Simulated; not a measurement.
A set of 12 reactions (ligand exchange), with CCSD(T)/CBS values in kJ/mol:

```
                                                                   reaction     ΔE
                             `C[O][GeH2][CH3]` + HI → `C[O][GeH2][I]` + CH₄  -93.9
                             `N[PH][Zn][F]` + H₂Te → `NP[TeH]` + `[F][ZnH]`  -18.9
                    `CO[SiH2][SiH2]N` + H₂Se → `N[SiH2][SiH2][SeH]` + CH₃OH   10.8
          `O[SiH](O)S[SiH2]Cl` + `C=CNC` → `C=CN(C)[SiH2]Cl` + `O[SiH](O)S`   -4.4
                            `FB(F)O[SiH3]` + `CCO` → `CCOB(F)F` + `O[SiH3]`   -2.9
          `[SiH3]C[SiH2][TeH]` + `CB1CN1` → `CB1CN1[SiH3]` + `C[SiH2][TeH]`  -68.9
          `[AlH2][BH]O[SiH3]` + `C/N=C\N` → `C/N=C/N[SiH3]` + `O[BH][AlH2]`   17.6
             `C[N](C)[In]([Cl])[Cl]` + CH₃OH → `C[O][In]([Cl])[Cl]` + `CNC`   -2.3
`F[SiH2]C[SiH2]Cl` + `N[Si](F)(F)Cl` → `F[Si](F)(Cl)N[SiH2]Cl` + `C[SiH2]F`  -57.9
           `[GeH3][Te][GeH3]` + `OC(O)O` → `OC(O)[O][GeH3]` + `[GeH3][TeH]`   45.5
              `N[SiH]([SiH3])O[SiH3]` + NH₃ → `N[SiH](N)[SiH3]` + `O[SiH3]`   67.2
                              `CC(C)=CBF` + `N=C=O` → `O=C=NBF` + `C=C(C)C`  -84.5
```

Program: an electronic-structure code. Geometries: PBE0-D4/def2-TZVP. ΔE: electronic, gas phase. CCSD(T)/CBS adds triple-zeta CCSD(T) − MP2 to the extrapolated MP2 energy (def2 sets, frozen cores). This one scheme is used for every species. Double bonds are as drawn, so ΔE can hold a change between cis and trans. Functionals use def2-TZVPP. B3LYP here is the variant with VWN-RPA as its local correlation; programs differ in this. def2 core potentials past Kr. For Ge, I, In, Se, Te outer-core shells are correlated without core-valence functions, which leaves a few kJ/mol of doubt a bond. Scalar relativity is left out up to krypton. One conformer a species, not always the lowest.

Problem. Give the mean, mean absolute and largest difference (level minus CCSD(T)/CBS, kJ/mol) for: PBE-D4, r2SCAN-D4, ωB97M-V, B2PLYP, PBE, B3LYP, MP2/def2-TZVPP, CCSD/def2-TZVPP, CCSD(T)/def2-TZVPP, MP2/def2-QZVPP, SCS-MP2/def2-QZVPP, HF/CBS(def2), MP2/CBS(def2), CCSD/CBS(def2). (Best estimate.)

Solution. Computed: 
```csv
level,mean,mean absolute,largest
PBE-D4,0.4,5.8,12.8
r2SCAN-D4,-0.8,2.8,-8.6
ωB97M-V,-0.3,2.0,-5.0
B2PLYP,-1.8,3.5,-7.8
PBE,0.1,5.8,14.0
B3LYP,-1.6,4.9,-12.6
MP2/def2-TZVPP,-1.5,2.4,-7.4
CCSD/def2-TZVPP,-0.5,3.4,-9.2
CCSD(T)/def2-TZVPP,-0.5,2.7,-8.4
MP2/def2-QZVPP,-1.1,2.4,-6.2
SCS-MP2/def2-QZVPP,-1.7,2.9,-6.1
HF/CBS(def2),-3.3,10.8,-23.0
MP2/CBS(def2),-0.9,3.0,-7.6
CCSD/CBS(def2),0.0,1.3,2.4
```

The largest T1 diagnostic in the set is 0.018, for `N=C=O` (customary mark 0.02).

CCSD(T)/CBS is a level of theory with its own doubt, and the functionals carry their triple-zeta basis error, so these figures describe this set and don't rank the functionals.

Wall-clock times of runs on species here (2 to 14 atoms): PBE-D4/def2-TZVPP single point (46 runs), 0.3 to 9.5 s each on 2 to 4 threads, plus one NVIDIA H100 GPU for 3 of the runs; B97M-V/def2-TZVPP single point (38 runs), 0.9 to 25 s each on 2 to 4 threads, plus one NVIDIA H100 GPU for 2 of the runs; MP2/def2-QZVPP single point (33 runs), 3.4 to 64 s each on 2 to 4 threads, plus one NVIDIA H100 GPU for 4 of the runs; PBE0-D4/def2-TZVP vibrational analysis (37 runs), 1.5 s to 6.6 min each on 2 to 4 threads, plus one NVIDIA H100 GPU for 4 of the runs. They ran on various AMD EPYC, Arm Neoverse and Intel Xeon processors (where recorded). Some hosts and some GPUs were shared, so the times are rough. The program was a development build.
